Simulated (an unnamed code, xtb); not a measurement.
## Two conformers of CH6BBrSi

We compare a, `BC[SiH2]Br`, a singlet, with b, `BC[SiH2]Br`, a singlet. Both are isolated molecules in the gas phase, relaxed with B3LYP-D3(BJ)/def2-SVP.

a (Å):

```xyz
10

C    -1.1186   -0.3399    1.3183
B    -2.2745    0.6849    1.1941
Br    0.5479    1.6117   -0.9219
Si    0.5329    0.5367    1.0533
H    -2.5218    1.4306    2.1122
H    -2.9104    0.7883    0.1753
H    -1.1561   -1.1686    0.5934
H    -1.0062   -0.7371    2.3447
H     1.6419   -0.4537    1.0321
H     0.7737    1.5480    2.1149
```

b (Å):

```yaml
atoms:
  - { symbol: C, position_ang: [-0.5468, 0.3261, 0.0085] }
  - { symbol: B, position_ang: [-0.0024, 1.4723, -0.8772] }
  - { symbol: Br, position_ang: [-2.0947, -0.6398, 2.8398] }
  - { symbol: Si, position_ang: [-1.3116, 1.0499, 1.5808] }
  - { symbol: H, position_ang: [-0.7134, 2.0156, -1.6882] }
  - { symbol: H, position_ang: [0.2335, -0.3608, 0.3771] }
  - { symbol: H, position_ang: [1.1230, 1.8847, -0.7285] }
  - { symbol: H, position_ang: [-1.3680, -0.2447, -0.4565] }
  - { symbol: H, position_ang: [-0.3025, 1.7787, 2.3916] }
  - { symbol: H, position_ang: [-2.4586, 1.9410, 1.2688] }
```

Energies in hartree; the thermal terms are from B3LYP-D3(BJ)/def2-SVP harmonic frequencies (ideal gas, rigid rotor, one conformer each, 298.15 K, 1 atm) and include the zero-point energy:

```
                               a            b
E, CCSD(T)/def2-SVP  −2927.599178  −2927.598553
    E, MP2/def2-SVP  −2927.536393  −2927.535737
  E, MP2/def2-TZVPP  −2928.148003  −2928.147595
  zero-point energy      0.065912      0.065938
       H(298 K) − E      0.073428      0.073542
       G(298 K) − E      0.034164      0.034167
```

Q: Correct the CCSD(T) difference for the basis set by the MP2 change, then work out ΔE, ΔE₀, ΔH and ΔG for a → b in kcal/mol (1 Eh = 627.51 kcal/mol) and the equilibrium ratio [b]/[a].

A: 1. Differences b − a: CCSD(T) +0.000625, MP2 in the small set +0.000656, MP2 in the large set +0.000408 Eh.
2. ΔE = +0.000625 + (+0.000408 − (+0.000656)) = +0.000377 Eh = +0.24 kcal/mol.
3. ΔE₀ = ΔE + ΔZPE = +0.000377 + (+0.000026) Eh = +0.25 kcal/mol.
4. ΔH = ΔE + (+0.000114) Eh = +0.31 kcal/mol.
5. ΔG = ΔE + (+0.000003) Eh = +0.24 kcal/mol, so ΔS = (ΔH − ΔG)/T = +1.0 J/(mol K).
6. kT = 0.9442 mEh, so K = [b]/[a] = exp(−ΔG/kT) = exp(−0.40) ≈ 0.67.

The two are too close for this level to say which is favoured. An error of 1 kcal/mol in ΔG would change K by a factor of 5.4. Mirror images and further conformers aren't counted.

Other levels gave ΔE = +0.3 (B3LYP-D3(BJ)/def2-SVP); +0.2 (HF/def2-SVP); +0.4 (MP2/def2-SVP); +0.4 (CCSD(T)/def2-SVP) kcal/mol. The correlated steps freeze 16 core orbitals; the filled d shell of Br is correlated, in a basis made for valence electrons. Programs: unnamed code.

Cost: 14 timed runs behind this (inputs of 10 atoms) took 2.3 s to 6.5 min of wall time each (median 15 s), on 2 threads of Intel Xeon at 2.5 GHz (Skylake/Cascade Lake). The hosts were shared, so the times are rough. The unnamed code was a development build.
